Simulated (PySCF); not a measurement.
Method: TPSSh-D3(BJ)/def2-TZVP // r2SCAN-D4/def2-SVP (PySCF). Isolated molecules, 0 K electronic values unless said otherwise. One relaxed conformer stands for a flexible species; it need not be the lowest. 

Reference species: [Ag(CO)(OH)] (neutral, multiplicity 1).

```yaml
coordination_number: 2
mean_distance_from_the_central_atom_to_its_bonded_neighbours: 1.940 Å
LUMO: -2.71 eV
charge on the central atom (Mulliken): 0.28 e
```

After one change: the coordination number hardly moves; the mean distance from the central atom to its bonded neighbours falls by 0.107 Å; the LUMO falls by 0.11 eV; the charge on the central atom (Mulliken) decreases by 0.32 e.

**Question.** Name the change that produced these shifts. The new species is one of these.
A. [Ag(CNH)(H)]
B. [Ag(CO)(H)]
C. [Ag(CNH)(CN)]
D. [Ag(NH3)(Cl)]

**Answer.** B, [Ag(CO)(H)]
